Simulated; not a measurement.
```yaml
crystal:
  periodic: [false, false, false]
  atoms:
    - {symbol: C, position_ang: [-0.823585, 1.462952, 0.555660]}
    - {symbol: Y, position_ang: [-0.419893, -0.648543, -0.441869]}
    - {symbol: N, position_ang: [1.568189, -1.421573, -0.352603]}
    - {symbol: F, position_ang: [-1.903024, -1.664618, -1.331083]}
    - {symbol: H, position_ang: [-1.243091, 2.196979, -0.146883]}
    - {symbol: H, position_ang: [-1.544315, 1.411733, 1.384331]}
    - {symbol: H, position_ang: [0.085183, 1.920428, 0.970181]}
    - {symbol: H, position_ang: [1.920281, -2.298129, -0.719029]}
    - {symbol: H, position_ang: [2.360255, -0.959230, 0.081305]}
basis:
  gaussian: {orbitals: def2-SVPD, nuclear_model: gaussian}
hamiltonian: {xc: {name: HF}}
correlation: {method: mp2, frozen_orbitals: {C: 9}}
output: {forces: true}
```

```sh
$ dft run in.yaml --threads 4 --pin off --events-out ev --progress --plain --max-ram 10444MiB
```

It prints (some lines left out):

```
Functional definition: HF
  name "HF"
  cite "Fock, Z. Phys. 61, 126 (1930) doi:10.1007/BF01340294"
  parent pbe
  exchange = exact_x
  correlation = 0
Error: "frozen_orbitals" has no count for Y
```

Problem. Something in this input is off. What?

Solution. Frozen orbitals are typed for one element alone, and the program wants a count for each. The input was rejected before any iteration.
